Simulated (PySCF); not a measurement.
PySCF input for C₃H₆BN₃, SMILES CNB1N=CC=N1, PBE/def2-TZVP. Geometry: B3LYP-D3(BJ)/def2-SVP. This is a generated structure with no PubChem entry under its InChIKey; it may be hypothetical. The values are those of a single conformer.

```python
import numpy as np
from pyscf import gto, scf, dft, lo
from pyscf.data import radii
from pyscf.prop.polarizability import rks as pol

mol = gto.M(
    atom='''
    C    -0.31442485    2.60098351   -0.00000000
    N     0.59491264    1.47254617   -0.00000000
    B     0.24587965    0.13380091    0.00000000
    N    -1.16614773   -0.37802850    0.00000000
    C    -0.99248319   -1.64440514   -0.00000000
    C     0.49090531   -2.01933219   -0.00000000
    N     1.24502194   -0.98713582    0.00000000
    H    -0.16968934    3.23497788    0.89162303
    H    -0.16968934    3.23497788   -0.89162303
    H    -1.34578365    2.22541919    0.00000000
    H     1.58585173    1.69925337   -0.00000000
    H    -1.81254755   -2.38135189   -0.00000000
    H     0.86196830   -3.05743092    0.00000000
    ''',
    basis='def2-TZVP',
    charge=0,
    spin=0,
    symmetry=True,
    max_memory=1600,
    verbose=4,
)
mf = dft.RKS(mol, xc='pbe').density_fit(auxbasis='def2-universal-jkfit')
mf.grids.level = 3
mf.conv_tol = 1e-10
mf.max_cycle = 100
mf.kernel()
mf.analyze()

# [left out here: the lines that compute and print the populations, bond orders and multipoles]
```

Output:

```
[...]
MO #242 (A' #162), energy= 5.46986439808523 occ= 0
MO #243 (A' #163), energy= 5.51193459561936 occ= 0
MO #244 (A' #164), energy= 5.65362239900501 occ= 0
MO #245 (A' #165), energy= 5.72615456777756 occ= 0
MO #246 (A' #166), energy= 6.00221129395439 occ= 0
MO #247 (A' #167), energy= 15.7745239207334 occ= 0
MO #248 (A' #168), energy= 22.0805953572538 occ= 0
MO #249 (A' #169), energy= 22.3110437829706 occ= 0
MO #250 (A' #170), energy= 22.3719525358787 occ= 0
MO #251 (A' #171), energy= 31.766755441891 occ= 0
MO #252 (A' #172), energy= 31.864187446985 occ= 0
MO #253 (A' #173), energy= 32.0206038321253 occ= 0
 ** Mulliken pop on meta-lowdin orthogonal AOs  **
 ** Mulliken pop  **
pop of  0 C 1s            1.99985
pop of  0 C 2s            1.02716
pop of  0 C 3s            0.00261
pop of  0 C 4s            0.00108
pop of  0 C 5s            0.00006
pop of  0 C 2px           1.06421
pop of  0 C 2py           0.99306
pop of  0 C 2pz           1.13803
pop of  0 C 3px           0.00297
pop of  0 C 3py           0.00403
pop of  0 C 3pz           0.00260
pop of  0 C 4px           0.00050
pop of  0 C 4py           0.00062
pop of  0 C 4pz           0.00015
pop of  0 C 3dxy          0.00147
pop of  0 C 3dyz          0.00193
pop of  0 C 3dz^2         0.00122
pop of  0 C 3dxz          0.00125
pop of  0 C 3dx2-y2       0.00058
pop of  0 C 4dxy          0.00011
pop of  0 C 4dyz          0.00010
pop of  0 C 4dz^2         0.00009
pop of  0 C 4dxz          0.00008
pop of  0 C 4dx2-y2       0.00030
pop of  0 C 4f-3          0.00038
pop of  0 C 4f-2          0.00001
pop of  0 C 4f-1          0.00114
pop of  0 C 4f+0          0.00001
pop of  0 C 4f+1          0.00015
pop of  0 C 4f+2          0.00004
pop of  0 C 4f+3          0.00030
pop of  1 N 1s            1.99989
pop of  1 N 2s            1.21979
pop of  1 N 3s            0.00226
pop of  1 N 4s            0.00094
pop of  1 N 5s            0.00004
pop of  1 N 2px           1.21500
pop of  1 N 2py           1.26938
pop of  1 N 2pz           1.49778
pop of  1 N 3px           0.00228
pop of  1 N 3py           0.00153
pop of  1 N 3pz           0.00686
pop of  1 N 4px           0.00088
pop of  1 N 4py           0.00044
pop of  1 N 4pz           0.00010
pop of  1 N 3dxy          0.00067
pop of  1 N 3dyz          0.00020
pop of  1 N 3dz^2         0.00242
pop of  1 N 3dxz          0.00013
pop of  1 N 3dx2-y2       0.00092
pop of  1 N 4dxy          0.00013
pop of  1 N 4dyz          0.00006
pop of  1 N 4dz^2         0.00025
pop of  1 N 4dxz          0.00006
pop of  1 N 4dx2-y2       0.00019
pop of  1 N 4f-3          0.00043
pop of  1 N 4f-2          0.00001
pop of  1 N 4f-1          0.00039
pop of  1 N 4f+0          0.00028
pop of  1 N 4f+1          0.00040
pop of  1 N 4f+2          0.00001
pop of  1 N 4f+3          0.00056
pop of  2 B 1s            1.99955
pop of  2 B 2s            0.72969
pop of  2 B 3s            0.00798
pop of  2 B 4s            0.00075
pop of  2 B 5s            0.00138
pop of  2 B 2px           0.70874
pop of  2 B 2py           0.71855
pop of  2 B 2pz           0.55531
pop of  2 B 3px           0.01803
pop of  2 B 3py           0.00832
pop of  2 B 3pz           0.00158
pop of  2 B 4px           0.00179
pop of  2 B 4py           0.00232
pop of  2 B 4pz           0.00024
pop of  2 B 3dxy          0.00146
pop of  2 B 3dyz          0.00361
pop of  2 B 3dz^2         0.00112
pop of  2 B 3dxz          0.00286
pop of  2 B 3dx2-y2       0.00239
pop of  2 B 4dxy          0.00077
pop of  2 B 4dyz          0.00007
pop of  2 B 4dz^2         0.00018
pop of  2 B 4dxz          0.00002
pop of  2 B 4dx2-y2       0.00095
pop of  2 B 4f-3          0.00039
pop of  2 B 4f-2          0.00008
pop of  2 B 4f-1          0.00129
pop of  2 B 4f+0          0.00049
pop of  2 B 4f+1          0.00040
pop of  2 B 4f+2          0.00021
pop of  2 B 4f+3          0.00045
pop of  3 N 1s            1.99989
pop of  3 N 2s            1.42253
pop of  3 N 3s            0.00978
pop of  3 N 4s            0.00090
pop of  3 N 5s            0.00003
pop of  3 N 2px           1.53316
pop of  3 N 2py           1.25958
pop of  3 N 2pz           1.07162
pop of  3 N 3px           0.00793
pop of  3 N 3py           0.00421
pop of  3 N 3pz           0.00177
pop of  3 N 4px           0.00039
pop of  3 N 4py           0.00057
pop of  3 N 4pz           0.00010
pop of  3 N 3dxy          0.00154
pop of  3 N 3dyz          0.00130
pop of  3 N 3dz^2         0.00354
pop of  3 N 3dxz          0.00142
pop of  3 N 3dx2-y2       0.00320
pop of  3 N 4dxy          0.00017
pop of  3 N 4dyz          0.00002
pop of  3 N 4dz^2         0.00044
pop of  3 N 4dxz          0.00013
pop of  3 N 4dx2-y2       0.00014
pop of  3 N 4f-3          0.00059
pop of  3 N 4f-2          0.00002
pop of  3 N 4f-1          0.00022
pop of  3 N 4f+0          0.00009
pop of  3 N 4f+1          0.00016
pop of  3 N 4f+2          0.00002
pop of  3 N 4f+3          0.00007
pop of  4 C 1s            1.99986
pop of  4 C 2s            1.02939
pop of  4 C 3s            0.00607
pop of  4 C 4s            0.00073
pop of  4 C 5s            0.00011
pop of  4 C 2px           1.04497
pop of  4 C 2py           0.99757
pop of  4 C 2pz           0.87784
pop of  4 C 3px           0.00626
pop of  4 C 3py           0.00858
pop of  4 C 3pz           0.00148
pop of  4 C 4px           0.00048
pop of  4 C 4py           0.00161
pop of  4 C 4pz           0.00018
pop of  4 C 3dxy          0.00273
pop of  4 C 3dyz          0.00164
pop of  4 C 3dz^2         0.00186
pop of  4 C 3dxz          0.00067
pop of  4 C 3dx2-y2       0.00241
pop of  4 C 4dxy          0.00072
pop of  4 C 4dyz          0.00005
pop of  4 C 4dz^2         0.00031
pop of  4 C 4dxz          0.00002
pop of  4 C 4dx2-y2       0.00020
pop of  4 C 4f-3          0.00065
pop of  4 C 4f-2          0.00004
pop of  4 C 4f-1          0.00070
pop of  4 C 4f+0          0.00032
pop of  4 C 4f+1          0.00048
pop of  4 C 4f+2          0.00001
pop of  4 C 4f+3          0.00037
pop of  5 C 1s            1.99986
pop of  5 C 2s            1.02875
pop of  5 C 3s            0.00597
pop of  5 C 4s            0.00072
pop of  5 C 5s            0.00011
pop of  5 C 2px           0.99379
pop of  5 C 2py           1.04775
pop of  5 C 2pz           0.88321
pop of  5 C 3px           0.00966
pop of  5 C 3py           0.00507
pop of  5 C 3pz           0.00155
pop of  5 C 4px           0.00056
pop of  5 C 4py           0.00152
pop of  5 C 4pz           0.00017
pop of  5 C 3dxy          0.00191
pop of  5 C 3dyz          0.00153
pop of  5 C 3dz^2         0.00185
pop of  5 C 3dxz          0.00075
pop of  5 C 3dx2-y2       0.00321
pop of  5 C 4dxy          0.00059
pop of  5 C 4dyz          0.00003
pop of  5 C 4dz^2         0.00031
pop of  5 C 4dxz          0.00004
pop of  5 C 4dx2-y2       0.00033
pop of  5 C 4f-3          0.00030
pop of  5 C 4f-2          0.00001
pop of  5 C 4f-1          0.00087
pop of  5 C 4f+0          0.00032
pop of  5 C 4f+1          0.00031
pop of  5 C 4f+2          0.00004
pop of  5 C 4f+3          0.00071
pop of  6 N 1s            1.99989
pop of  6 N 2s            1.42259
pop of  6 N 3s            0.00984
pop of  6 N 4s            0.00102
pop of  6 N 5s            0.00003
pop of  6 N 2px           1.59184
pop of  6 N 2py           1.20071
pop of  6 N 2pz           1.06747
pop of  6 N 3px           0.00838
pop of  6 N 3py           0.00436
pop of  6 N 3pz           0.00165
pop of  6 N 4px           0.00059
pop of  6 N 4py           0.00040
pop of  6 N 4pz           0.00008
pop of  6 N 3dxy          0.00345
pop of  6 N 3dyz          0.00023
pop of  6 N 3dz^2         0.00357
pop of  6 N 3dxz          0.00254
pop of  6 N 3dx2-y2       0.00140
pop of  6 N 4dxy          0.00018
pop of  6 N 4dyz          0.00005
pop of  6 N 4dz^2         0.00045
pop of  6 N 4dxz          0.00009
pop of  6 N 4dx2-y2       0.00012
pop of  6 N 4f-3          0.00006
pop of  6 N 4f-2          0.00001
pop of  6 N 4f-1          0.00014
pop of  6 N 4f+0          0.00009
pop of  6 N 4f+1          0.00024
pop of  6 N 4f+2          0.00003
pop of  6 N 4f+3          0.00061
pop of  7 H 1s            0.87059
pop of  7 H 2s            0.00399
pop of  7 H 3s            0.00257
pop of  7 H 2px           0.00014
pop of  7 H 2py           0.00026
pop of  7 H 2pz           0.00046
pop of  8 H 1s            0.87059
pop of  8 H 2s            0.00399
pop of  8 H 3s            0.00257
pop of  8 H 2px           0.00014
pop of  8 H 2py           0.00026
pop of  8 H 2pz           0.00046
pop of  9 H 1s            0.84481
pop of  9 H 2s            0.00555
pop of  9 H 3s            0.00301
pop of  9 H 2px           0.00062
pop of  9 H 2py           0.00018
pop of  9 H 2pz           0.00005
pop of  10 H 1s           0.73754
pop of  10 H 2s           0.00617
pop of  10 H 3s           0.00449
pop of  10 H 2px          0.00060
pop of  10 H 2py          0.00009
pop of  10 H 2pz          0.00115
pop of  11 H 1s           0.87589
pop of  11 H 2s           0.00523
pop of  11 H 3s           0.00308
pop of  11 H 2px          0.00072
pop of  11 H 2py          0.00037
pop of  11 H 2pz          0.00008
pop of  12 H 1s           0.87587
pop of  12 H 2s           0.00521
pop of  12 H 3s           0.00307
pop of  12 H 2px          0.00035
pop of  12 H 2py          0.00074
pop of  12 H 2pz          0.00008
 [note: PySCF takes these on meta-Lowdin orbitals]
 ** Mulliken atomic charges  **
charge of    0C =     -0.24609
charge of    1N =     -0.22427
charge of    2B =      0.22904
charge of    3N =     -0.32553
charge of    4C =      0.01170
charge of    5C =      0.00823
charge of    6N =     -0.32210
charge of    7H =      0.12199
charge of    8H =      0.12199
charge of    9H =      0.14577
charge of   10H =      0.24996
charge of   11H =      0.11463
charge of   12H =      0.11468
Dipole moment(X, Y, Z, Debye):  0.07971,  1.10439,  0.00000
Mulliken charges [-0.2655 -0.1887  0.1062 -0.2246 -0.0424 -0.0262 -0.2192  0.1298  0.1298
  0.1603  0.2265  0.1073  0.1067] spin [0. 0. 0. 0. 0. 0. 0. 0. 0. 0. 0. 0. 0.]
lowdin charges [-0.2935  0.2225 -0.8276  0.205  -0.1758 -0.1782  0.2087  0.1197  0.1197
  0.1383  0.2093  0.126   0.1258] spin [0. 0. 0. 0. 0. 0. 0. 0. 0. 0. 0. 0. 0.]
meta_lowdin charges [-0.2461 -0.2243  0.229  -0.3255  0.0117  0.0082 -0.3221  0.122   0.122
  0.1458  0.25    0.1146  0.1147] spin [0. 0. 0. 0. 0. 0. 0. 0. 0. 0. 0. 0. 0.]
IAO charges [-0.3191 -0.3136  0.3471 -0.3824 -0.0004 -0.0041 -0.3784  0.1508  0.1508
  0.1764  0.285   0.1439  0.1439] spin [0. 0. 0. 0. 0. 0. 0. 0. 0. 0. 0. 0. 0.]
bond order C1-N2: Mayer 0.933, Wiberg (Lowdin) 1.304
bond order C1-B3: Mayer 0.037, Wiberg (Lowdin) 0.244
bond order N2-B3: Mayer 1.441, Wiberg (Lowdin) 1.744
bond order B3-N4: Mayer 1.090, Wiberg (Lowdin) 1.323
bond order B3-C5: Mayer 0.088, Wiberg (Lowdin) 0.467
bond order N4-C5: Mayer 1.902, Wiberg (Lowdin) 2.175
bond order B3-C6: Mayer 0.087, Wiberg (Lowdin) 0.465
bond order N4-C6: Mayer 0.007, Wiberg (Lowdin) 0.215
bond order C5-C6: Mayer 0.915, Wiberg (Lowdin) 1.150
bond order N2-N7: Mayer 0.000, Wiberg (Lowdin) 0.110
bond order B3-N7: Mayer 1.117, Wiberg (Lowdin) 1.338
bond order N4-N7: Mayer 0.046, Wiberg (Lowdin) 0.128
bond order C5-N7: Mayer 0.009, Wiberg (Lowdin) 0.214
bond order C6-N7: Mayer 1.872, Wiberg (Lowdin) 2.174
bond order C1-H8: Mayer 0.954, Wiberg (Lowdin) 0.917
bond order C1-H9: Mayer 0.954, Wiberg (Lowdin) 0.917
bond order C1-H10: Mayer 0.964, Wiberg (Lowdin) 0.900
bond order N2-H11: Mayer 0.903, Wiberg (Lowdin) 0.820
bond order B3-H11: Mayer 0.017, Wiberg (Lowdin) 0.135
bond order C5-H12: Mayer 0.931, Wiberg (Lowdin) 0.870
bond order C6-H13: Mayer 0.930, Wiberg (Lowdin) 0.870
dipole / D [0.0797 1.1044 0.    ] traceless quadrupole (Buckingham) / D A [[-10.2448   6.6462   0.    ]
 [  6.6462  14.3205   0.    ]
 [  0.       0.      -4.0757]]
ESP charges [-0.1381 -0.4843  0.8446 -0.5482  0.02    0.3518 -0.7593  0.0937  0.0937
  0.0799  0.3142  0.1002  0.0317]
Isotropic polarizability 73.3186588895
Polarizability anisotropy 58.0140229052
```

The run converged.

Cost: about 2.2 core-minutes (a rough figure).
